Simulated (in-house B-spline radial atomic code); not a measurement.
Settings and results of a run for the curium ion Cm⁷⁺ (an excited or competing configuration). Method: Dirac-Hartree-Fock, average of configuration, Fermi nucleus of rms radius 5.81532 fm. Calculated with a B-spline radial code for spherical atoms.

Command:
```bash
python run_scf.py task.json out
```
Settings (nuclear radius in fm, mass in u):
```
Z                96
configuration    [Xe] 4f14 5d9 5f5 6s2 6p4 7s1
hamiltonian      dirac
method           hf
spin_polarised   False
nucleus          fermi
rms_radius       5.81532
atomic_mass      247.07035
speed_of_light   137.035999084
```

Output (hartree, bohr):
```
 radial grid: 69 intervals, B-splines of order 8, outer radius 31.8182 bohr

 iter        energy (Eh)    residual
    1      -31284.293117    2.10e+00
    2      -31302.719393    5.50e-01
    3      -31307.117875    1.66e-01
    4      -31307.469556    5.17e-02
    5      -31307.505427    1.74e-02
    6      -31307.510100    4.31e-03
    7      -31307.510461    2.20e-04
    8      -31307.510462    4.74e-05
    9      -31307.510462    1.52e-06
   10      -31307.510462    2.47e-07

 total energy                    -31307.51046
 kinetic                           39200.2414
 electron-nucleus                 -81258.8766
 electron-electron                 10751.1247

 first-order corrections (not in the total)
   Gaunt                            49.1399
   retardation                      -5.1554
   frequency dependence             -1.2374
   self-energy                      40.8784
   Uehling                         -10.9034
   Wichmann-Kroll                    0.6082
   recoil                            0.0387

 orbital      occ     eigenvalue          <r>       <r^2>       <1/r>       <r^4>     <1/r^3>       r_max    small
 1s1/2      2.000     -4752.2271    0.0128071 0.000231814     132.363 1.56013e-07           -    0.007512  1.41e-01
 2s1/2      2.000      -912.8290    0.0528819  0.00338774     33.8036  2.0685e-05           -     0.04544  3.35e-02
 2p1/2      2.000      -880.7457    0.0426064  0.00231587     33.7457 1.17162e-05           -     0.03207  3.36e-02
 2p3/2      4.000      -706.3967    0.0533588  0.00347288     23.9328 2.37765e-05     41203.9      0.0415  2.79e-02
 3s1/2      2.000      -239.9429     0.137834   0.0219151     12.2497 0.000732319           -      0.1285  1.16e-02
 3p1/2      2.000      -225.3300     0.129271   0.0196311     12.1493 0.000618189           -      0.1187  1.15e-02
 3p3/2      4.000      -184.3163     0.148474   0.0256642     9.55826  0.00103449     10447.3      0.1372  9.87e-03
 3d3/2      4.000      -161.5442     0.127902   0.0192071     9.44075  0.00065125     1857.81      0.1053  9.73e-03
 3d5/2      6.000      -153.4890      0.13351   0.0208015     8.94058 0.000752168     1395.86      0.1102  9.32e-03
 4s1/2      2.000       -67.4397     0.298384    0.100619     5.24467   0.0144773           -      0.2854  4.25e-03
 4p1/2      2.000       -60.7134      0.29618   0.0999426      5.1335   0.0146115           -      0.2812  4.15e-03
 4p3/2      4.000       -49.6546     0.332291     0.12546     4.27205   0.0228929     2838.74      0.3159  3.55e-03
 4d3/2      4.000       -38.9925     0.327852    0.123849     4.08604   0.0235775     478.621      0.3035  3.32e-03
 4d5/2      6.000       -36.9759     0.338645      0.1319      3.9109   0.0266522     349.976      0.3135  3.17e-03
 5s1/2      2.000       -18.8996     0.614851    0.422112     2.34236    0.248139           -       0.587  1.40e-03
 5p1/2      2.000       -16.0823     0.636579    0.454521     2.23151    0.292986           -      0.6015  1.30e-03
 5p3/2      4.000       -13.3091     0.710282    0.565331     1.91758    0.452973     688.796      0.6701  1.10e-03
 4f5/2      6.000       -22.9261     0.324046     0.12228     3.65178    0.026139      88.185      0.2645  2.81e-03
 4f7/2      8.000       -22.3890     0.329251     0.12608     3.58625    0.027698     82.1509      0.2689  2.75e-03
 5d3/2      3.600        -9.0986     0.776938     0.68299     1.71642    0.688797     101.109       0.714  9.13e-04
 5d5/2      5.400        -8.6692     0.801929    0.727151     1.65035    0.779857     72.9152      0.7364  8.63e-04
 5f5/2      2.143        -4.1183      1.01944     1.20227     1.26114     2.37165     11.6803       0.867  5.33e-04
 5f7/2      2.857        -4.0563      1.03526      1.2393     1.23927     2.51686     10.7844      0.8805  5.18e-04
 6s1/2      2.000        -5.7762       1.2704     1.79245     1.06267     4.44163           -       1.201  4.07e-04
 6p1/2      1.333        -4.8157       1.3639     2.07063    0.982626     5.98191           -        1.28  3.59e-04
 6p3/2      2.667        -4.1930      1.52057     2.56884    0.858492     9.15355     151.208       1.429  2.94e-04
 7s1/2      1.000        -2.5167      2.47313     6.74109    0.528034     60.4584           -       2.411  1.31e-04

 Slater integrals (Eh)
   F0(5d5/2,5d5/2)               1.119694
   F2(5d5/2,5d5/2)               0.595736
   F4(5d5/2,5d5/2)               0.407609
   F0(5d5/2,5f5/2)               0.980181
   F2(5d5/2,5f5/2)               0.493635
   F4(5d5/2,5f5/2)               0.326851
   G1(5d5/2,5f5/2)               0.604632
   G3(5d5/2,5f5/2)               0.378415
   G5(5d5/2,5f5/2)               0.271805
   F0(5d5/2,5f7/2)               0.970487
   F2(5d5/2,5f7/2)               0.486152
   F4(5d5/2,5f7/2)               0.321001
   G1(5d5/2,5f7/2)               0.592651
   G3(5d5/2,5f7/2)               0.370666
   G5(5d5/2,5f7/2)               0.266220
   F0(5d5/2,6p1/2)               0.777659
   G3(5d5/2,6p1/2)               0.104501
   F0(5d5/2,6p3/2)               0.710552
   F2(5d5/2,6p3/2)               0.250198
   G1(5d5/2,6p3/2)               0.069850
   G3(5d5/2,6p3/2)               0.069758
   F0(5d5/2,7s1/2)               0.463414
   G2(5d5/2,7s1/2)               0.024871
   F0(5f5/2,5f5/2)               0.884301
   (list cut)
```

Run time, properties included: 2 s on 1 thread of Arm Neoverse V1 (shared host).

For the Dirac Hamiltonian the kinetic term is c α·p + (β - 1)c².
